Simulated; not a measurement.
Reaction (ligand exchange at a B–O bond): `CBOC=O` + `O[SiH2]F` → `CBO[SiH2]F` + `O=CO`

Program: an electronic-structure code. Geometries: PBE0-D4/def2-TZVP. ΔE: electronic, gas phase. CCSD(T)/CBS is the MP2 limit (def2-TZVPP, def2-QZVPP) plus CCSD(T) − MP2 in def2-TZVPP, frozen cores. This one scheme is used for every species. Functionals use def2-TZVPP. B3LYP here is the variant with VWN-RPA as its local correlation; programs differ in this. Each species was taken in one conformer, which may not be the lowest.

**Question.** Is it downhill or uphill in electronic energy at CCSD(T)/CBS, and by how much? (Estimate.)

**Answer.** The calculation gave: Downhill: ΔE = -0.27 eV.

**Question.** What do these levels give: PBE-D4, PBE0-D4, B3LYP-D4, B2PLYP, r2SCAN, B3LYP, MP2/def2-TZVPP, SCS-MP2/def2-TZVPP, CCSD/def2-TZVPP, HF/def2-QZVPP, MP2/def2-QZVPP, HF/CBS(def2)? (Estimate.)

**Answer.** Computed: PBE-D4 -0.31, PBE0-D4 -0.31, B3LYP-D4 -0.30, B2PLYP -0.29, r2SCAN -0.30, B3LYP -0.29, MP2/def2-TZVPP -0.28, SCS-MP2/def2-TZVPP -0.28, CCSD/def2-TZVPP -0.28, HF/def2-QZVPP -0.29, MP2/def2-QZVPP -0.28, HF/CBS(def2) -0.29 eV.

Largest T1 diagnostic among the species: 0.016.

Wall times of runs on species here (5 to 11 atoms): PBE-D4/def2-TZVPP single point (4 runs), 1.4 to 2.3 s each on 2 to 4 threads; CCSD(T)/def2-QZVPP single point, 8 min on 2 threads. They ran on various AMD EPYC, Arm Neoverse and Intel Xeon processors (where recorded). Some hosts were shared, and the program was a development build.
